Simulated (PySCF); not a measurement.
Bonds (- single, = double, # triple, : aromatic): C1#C2 1.204 Å, C2-C3 1.359 Å, C3#C4 1.206 Å, C4-C5 1.449 Å, C5-C6 1.456 Å, C6#C7 1.198 Å, C7-C8 1.447 Å. C1 carries H9; C5 carries H10, H11; C8 carries H12, H13, H14.

Geometry: GFN2-xTB; GIAO shifts from PySCF, gas phase, non-relativistic, averaged over equivalent atoms.

At OLYP/pcSseg-1 (166 basis functions, 26 s wall time on 1 thread of an Arm Neoverse V1, shared host):
| atoms | δ (ppm) |
| --- | --- |
| C7 | 79.5 |
| C6 | 71.9 |
| C4 | 70.2 |
| C2 | 69.2 |
| C3 | 67.7 |
| C1 | 63.2 |
| C5 | 15.1 |
| C8 | 5.9 |
| H10/H11 | 3.53 |
| H12/H13/H14 | 2.07 |
| H9 | 1.04 |

δ = σ(ref) − σ, references computed at the same level: ¹³C (183.31 ppm) and ¹H (31.74 ppm) against TMS.

Problem. Estimate the result of repeating the calculation with KT2/6-311G**.

Solution. 
| atoms | δ at KT2/6-311G** | change |
| --- | --- | --- |
| C7 | 76.7 | -2.8 |
| C6 | 68.6 | -3.3 |
| C4 | 66.2 | -4.0 |
| C2 | 65.2 | -4.0 |
| C3 | 64.3 | -3.4 |
| C1 | 60.9 | -2.3 |
| C5 | 15.1 | +0.0 |
| C8 | 5.2 | -0.7 |
| H10/H11 | 3.74 | +0.21 |
| H12/H13/H14 | 2.02 | -0.05 |
| H9 | 1.18 | +0.14 |

Shifts are taken against calculated references (same method and geometry level): ¹³C (σref 192.38), ¹H (σref 32.10) against TMS.

The largest change is at C2 (alkyne carbon). Cost: 180 basis functions, 31 s wall time on 1 thread of an Arm Neoverse V1, shared host. The order of the carbon signals is the same at both levels.
